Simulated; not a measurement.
Starting geometry of a relaxation: MoO2Cl2, start shape: square pyramidal with the centre at the apex.

```xyz
5

Mo    -0.1022    -0.1022     0.7464
Cl     2.1541    -0.1022    -0.3058
Cl    -0.1022     2.1541    -0.3058
O     -1.8473    -0.1022    -0.0674
O     -0.1022    -1.8473    -0.0674
```
Charge 0, spin multiplicity 1.

Method: B3LYP (VWN5)/def2-TZVP with def2 ECPs, restricted.

After 8 energy evaluations the energy has fallen by 327.0 kJ/mol and the intended bonds are there, in a shape that is four-coordinate with largest angles of 163° and 163°, trans Cl/O, Cl/O. The end point (Cs): first-order saddle, 231i cm⁻¹. The lowest imaginary mode moves mainly O4, O5. The symmetry of the start probably held the run here.
Pushed off the saddle, the structure relaxes by a further 363.0 kJ/mol and now the bonds are those of the previous point, in a shape that is tetrahedral (now against before: Cl–Mo 2.26 against 2.40 Å; sorted bond angles differing by up to 53°). The end point (C2v): minimum.

Final distances Mo1–Cl2 2.262 Å, Mo1–Cl3 2.262 Å, Mo1–O4 1.677 Å, Mo1–O5 1.677 Å; angles at Mo1 107, 110, 110, 110, 110, 112°.

Bonds are judged by distance (1.2 times the sum of covalent radii, 1.32 for bridging hydrogen, 1.5 where pieces are held stiffly; atoms across a flat four-ring of two O, N, S or halogen bridges, and doubly bridged s-block atoms, are not joined).
